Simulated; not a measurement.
Geometry optimisation, DFT PBE-D3(BJ), scalar-relativistic, plane waves, PAW.

input.yaml

```yaml
accuracy: low
crystal:
  lattice:
    - [7.315498, 0.0, 0.0]
    - [0.0, 7.315498, 0.0]
    - [0.0, 0.0, 7.315498]
  atoms:
    - { symbol: "N", position: [0.4585517, 1.0585666, 0.8585445] }
    - { symbol: "N", position: [0.3974778, 0.9242592, 0.8128214] }
    - { symbol: "N", position: [0.5911605, 0.6400075, 0.1844606] }
    - { symbol: "N", position: [0.5689103, 0.7559084, 0.284115] }
    - { symbol: "N", position: [0.6062993, 0.665743, 0.6475206] }
    - { symbol: "N", position: [0.7341927, 0.7358031, 0.5965899] }
    - { symbol: C, position: [0.9018615, 0.2597019, 0.5572129] }
    - { symbol: C, position: [0.9392085, 0.286883, 0.7514832] }
    - { symbol: "N", position: [0.9693337, 0.3088082, 0.908188] }
    - { symbol: H, position: [1.0298256, 0.244458, 0.4819937] }
    - { symbol: H, position: [0.8195052, 0.1368472, 0.5374824] }
    - { symbol: H, position: [0.8274581, 0.376843, 0.5023748] }
    - { symbol: C, position: [0.4034475, 0.1583004, 0.3369362] }
    - { symbol: C, position: [0.3483156, 0.3444874, 0.3835135] }
    - { symbol: "N", position: [0.3038443, 0.4946718, 0.4210843] }
    - { symbol: H, position: [0.463768, 0.1552535, 0.2004911] }
    - { symbol: H, position: [0.5041027, 0.1084858, 0.4351816] }
    - { symbol: H, position: [0.2849801, 0.0676066, 0.3392234] }
    - { symbol: C, position: [0.9317892, 0.9712775, 0.1881149] }
    - { symbol: C, position: [0.9956226, 0.7846027, 0.2189762] }
    - { symbol: "N", position: [1.0471126, 0.6340248, 0.2438699] }
    - { symbol: H, position: [1.0220935, 1.0683692, 0.2565507] }
    - { symbol: H, position: [0.9304288, 1.0015565, 0.0420107] }
    - { symbol: H, position: [0.7936281, 0.9878381, 0.2419885] }
basis:
  ecutwfc: 420.0
kpoints:
  mp_grid: { grid: [1, 1, 1] }
hamiltonian:
  xc: pbe
  dispersion: d3bj
scf:
  occupations: { method: fermi_dirac, width: 0.02 }
  lower_state_search: "off"
relax:
  f_tol: 0.3
  max_steps: 15
  adjacent_minimum: "off"
output:
  write_density: true
  write_potential: true
  elf: true
  volumetric_format: npy
```

Command:

```bash
$ dft run input.yaml --threads 1 --pin off --max-ram 3072MiB --backend cpu --events-out ev --progress --plain --runs-dir out
```

**Question.** Where does it end, and by what steps?

**Answer.** The run ended unconverged. The force dipped under the threshold on the way, but the program's further checks kept it going. Limits of this set-up: coarse k mesh, low accuracy level. After 14 steps the energy has fallen by 1.383 eV; N15 moved furthest, 1.42 Å.

| step | energy less start (eV) | largest force component (eV/Å) | accepted |
| --- | --- | --- | --- |
| 0 | 0.0000 | 3.232 | yes |
| 1 | -0.5423 | 0.801 | yes |
| 2 | -0.7193 | 2.037 | yes |
| 3 | -0.8798 | 1.406 | yes |
| 4 | -0.9909 | 1.062 | yes |
| 5 | -1.1211 | 0.459 | yes |
| 6 | -1.2130 | 0.355 | yes |
| 7 | -1.2625 | 0.321 | yes |
| 8 | -1.2337 | 3.217 | no |
| 9 | -1.2856 | 0.240 | yes |
| 10 | -1.3030 | 0.995 | yes |
| 11 | -1.3362 | 0.303 | yes |
| 12 | -1.3574 | 1.091 | yes |
| 13 | -1.3574 | 1.653 | no |
| 14 | -1.3835 | 0.543 | yes |

```xyz
24
Lattice="7.3155 0.0000 0.0000 0.0000 7.3155 0.0000 0.0000 0.0000 7.3155" Properties=species:S:1:pos:R:3
N 2.861 7.362 6.265
N 2.010 7.094 5.616
N 3.632 3.984 0.693
N 3.698 5.036 1.015
N 5.386 5.303 5.171
N 5.254 6.181 4.511
C 6.657 2.296 4.436
C 7.173 2.341 5.788
N 7.590 2.368 6.874
H 7.193 3.020 3.797
H 6.775 1.278 4.029
H 5.588 2.556 4.443
C 2.967 1.094 2.487
C 3.040 2.246 3.369
N 3.120 3.164 4.078
H 2.968 1.421 1.439
H 3.829 0.435 2.663
H 2.053 0.516 2.682
C 6.790 6.785 0.851
C 7.238 5.766 1.785
N 7.596 4.948 2.530
H 7.248 7.763 1.061
H 7.067 6.499 -0.172
H 5.699 6.892 0.895
```

Time of the run: 23 s on 1 thread of Intel(R) Xeon(R) 6975P-C (Granite Rapids), with other jobs on the host, peak memory 0.46 GiB.
